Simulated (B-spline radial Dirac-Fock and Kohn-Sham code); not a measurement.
# How core holes in Tb decay

System: the Tb atom, configuration [Xe] 4f9 5d2 (an excited configuration).

The run's input, task.json:

```json
{"items": [{
  "Z": 65,
  "q": 0,
  "cfg": [[1, 0, 2], [2, 0, 2], [2, 1, 6], [3, 0, 2], [3, 1, 6], [3, 2, 10], [4, 0, 2], [4, 1, 6], [4, 2, 10], [4, 3, 9], [5, 0, 2], [5, 1, 6], [5, 2, 2]],
  "A": 159,
  "rrms": 5.06,
  "do": ["binding", "quiet", "decay"],
  "holes": ["K", "L1", "L2", "L3", "M1", "M2", "M3", "M4", "M5", "N1", "N2", "N3", "N4", "N5"]
}]}
```

Command: `python xray_run.py task.json out`

Method: independent-particle rates on relativistic LDA orbitals of the hole state (multipoles up to L = 3, Coulomb Auger matrix elements, transition energies from Dirac-Fock). Computed with a radial B-spline solver.

Partial widths are in eV. Coster-Kronig decay leaves a hole in the same principal shell; its rates are the weakest part of the model, often 1.5 to 2.5 times too large and more for N holes. Holes without an open Auger channel, or with an unreliable SCF state, are not listed.

| hole | radiative | Auger | Coster-Kronig | total | fluorescence yield | lifetime (fs) |
| --- | --- | --- | --- | --- | --- | --- |
| K (1s) | 21.7 | 1.41 | 0 | 23.1 | 0.939 | 0.0284 |
| L1 (2s) | 0.431 | 1.75 | 2.66 | 4.84 | 0.0890 | 0.136 |
| L2 (2p1/2) | 0.727 | 2.62 | 0.629 | 3.97 | 0.183 | 0.166 |
| L3 (2p3/2) | 0.669 | 3.15 | 0 | 3.81 | 0.175 | 0.173 |
| M1 (3s) | 0.0140 | 0.734 | 16.3 | 17.1 | 0.000821 | 0.0386 |
| M2 (3p1/2) | 0.0144 | 0.814 | 7.80 | 8.62 | 0.00167 | 0.0763 |
| M3 (3p3/2) | 0.0147 | 0.914 | 7.87 | 8.80 | 0.00167 | 0.0748 |
| M4 (3d3/2) | 0.00949 | 1.07 | 0.552 | 1.63 | 0.00582 | 0.403 |
| M5 (3d5/2) | 0.00898 | 1.10 | 0 | 1.11 | 0.00812 | 0.595 |
| N1 (4s) | 0.000402 | 0.0738 | 11.4 | 11.5 | 3.49e-05 | 0.0571 |
| N2 (4p1/2) | 0.000792 | 0.0743 | 9.45 | 9.53 | 8.31e-05 | 0.0691 |
| N3 (4p3/2) | 0.000555 | 0.0780 | 7.78 | 7.86 | ? | ? |
| N4 (4d3/2) | 0.000436 | 0.0801 | 3.10 | 3.18 | 0.000137 | 0.207 |
| N5 (4d5/2) | 0.000400 | 0.0865 | 3.05 | 3.14 | 0.000127 | 0.210 |

Task: What are the fluorescence yield and the lifetime of the N3 (4p3/2) hole?

Result: The yield is the radiative width over the total, 7.06e-05, and the lifetime is ħ/Γ = 0.0837 fs.
